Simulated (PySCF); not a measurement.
A series of related molecules.

All values: PBE0/def2-SVPD (PySCF) at PBE0-D3(BJ)/def2-SVP geometries, gas phase, one conformer each. Core orbitals are frozen in the response; Δα² is half the sum of the squared differences of the principal polarisabilities.

(1) Rank by HOMO–LUMO gap, highest first.
A. `C1(=C[SiH2]C=C1)B(C)C`
B. `BC1=C[SiH2]C=C1`
C. `C1(c2occc2)C=C[SiH2]C=1`
D. `CC(C)C1=C[SiH2]C=C1`
E. `C1=CC(N(C)C)=C[SiH2]1`

(2) Rank by dipole moment, lowest first.
A. `FC1=C[SiH2]C=C1`
B. `[CH:1]1=[CH:2][C:3]([c:4]2[cH:5][cH:6][cH:7][cH:8][n:9]2)=[CH:10][SiH2:11]1` with C2–C3–C4–C5 175°
C. `ClC(Cl)(Cl)C1=C[SiH2]C=C1`
D. `CN(C)C1=C[SiH2]C=C1`
E. `[O:1]=[CH:2][O:3][C:4]1=[CH:5][SiH2:6][CH:7]=[CH:8]1` with O1–C2–O3–C4 0°, C2–O3–C4–C5 0°
F. `CB(C)C1=C[SiH2]C=C1`

(3) Rank by polarisability anisotropy Δα, lowest first.
A. `B(C1C=C[SiH2]C=1)(C)C`
B. `ClC(Cl)(Cl)C1=C[SiH2]C=C1`
C. `FC(F)(F)C1=C[SiH2]C=C1`
D. `FC1=C[SiH2]C=C1`
E. `[Cl:1][CH:2]([Cl:3])[C:4]1=[CH:5][SiH2:6][CH:7]=[CH:8]1` with Cl1–C2–C4–C5 -119°
F. `[CH:1]1=[CH:2][C:3]([c:4]2[cH:5][cH:6][cH:7][cH:8][n:9]2)=[CH:10][SiH2:11]1` with C2–C3–C4–C5 175°

## Answers

(1) D (5.26 eV), A (4.86 eV), E (4.67 eV), B (4.54 eV), C (4.38 eV).

(2) F (0.54 D), A (1.14 D), C (1.70 D), E (1.99 D), B (2.34 D), D (2.64 D).

(3) D (4.56 Å³), C (5.44 Å³), B (6.63 Å³), E (6.96 Å³), A (8.31 Å³), F (16.79 Å³).

All values together:

```tsv
SMILES	formula	μ (D)	HOMO (eV)	LUMO (eV)	α (Å³)	Δα (Å³)	electrons	α per electron (Å³)	ΔSCF removal energy (eV)
ClC(Cl)C1=C[SiH2]C=C1	C5H6Cl2Si	1.59	-7.26	-1.98	16.70	6.96	84	0.199	9.00
C1=CC(c2ccccn2)=C[SiH2]1	C9H9NSi	2.34	-6.57	-1.98	20.93	16.79	84	0.249	–
CC(C)C1=C[SiH2]C=C1	C7H12Si	1.19	-6.66	-1.40	16.13	6.77	68	0.237	8.41
ClC(Cl)(Cl)C1=C[SiH2]C=C1	C5H5Cl3Si	1.70	-7.38	-2.08	18.54	6.63	100	0.185	9.09
CB(C)C1=C[SiH2]C=C1	C6H11BSi	0.54	-6.86	-2.01	16.56	8.31	66	0.251	8.61
FC(F)(F)C1=C[SiH2]C=C1	C5H5F3Si	2.21	-7.45	-2.14	12.44	5.44	76	0.164	9.34
O=COC1=C[SiH2]C=C1	C5H6O2Si	1.99	-6.99	-1.80	13.32	7.34	66	0.202	8.80
CN(C)C1=C[SiH2]C=C1	C6H11NSi	2.64	-5.75	-1.08	16.24	9.00	68	0.239	7.38
C1=CC(c2ccco2)=C[SiH2]1	C8H8OSi	1.64	-6.19	-1.81	19.02	15.46	78	0.244	7.75
FC1=C[SiH2]C=C1	C4H5FSi	1.14	-7.02	-1.69	10.45	4.56	52	0.201	8.97
ClC1=C[SiH2]C=C1	C4H5ClSi	1.27	-7.06	-1.88	12.70	7.21	60	0.212	8.88
BC1=C[SiH2]C=C1	C4H7BSi	0.86	-7.17	-2.62	12.97	7.40	50	0.259	9.00
```

Conformers: `[Cl:1][CH:2]([Cl:3])[C:4]1=[CH:5][SiH2:6][CH:7]=[CH:8]1` with Cl1–C2–C4–C5 -119°; `[CH:1]1=[CH:2][C:3]([c:4]2[cH:5][cH:6][cH:7][cH:8][n:9]2)=[CH:10][SiH2:11]1` with C2–C3–C4–C5 175°; `[CH3:1][CH:2]([CH3:3])[C:4]1=[CH:5][SiH2:6][CH:7]=[CH:8]1` with C1–C2–C4–C5 118°; `[O:1]=[CH:2][O:3][C:4]1=[CH:5][SiH2:6][CH:7]=[CH:8]1` with O1–C2–O3–C4 0°, C2–O3–C4–C5 0°; `[CH:1]1=[CH:2][C:3]([c:4]2[cH:5][cH:6][cH:7][o:8]2)=[CH:9][SiH2:10]1` with C2–C3–C4–C5 -1°.

A dash marks a removal energy that wasn't run or isn't settled.

Question: By how much does the ΔSCF value exceed −ε(HOMO) over the species that have both?

Answer: By 1.56 to 1.95 eV, 1.77 eV on average, over 11 species.

Timing: 12 timed runs behind this (TDDFT PBE0/def2-SVPD; inputs of 11 to 20 atoms) took 50 s to 6.5 min of wall time each (median 2.8 min), on one thread of various Arm Neoverse and Intel Xeon processors. The hosts were shared with other jobs.
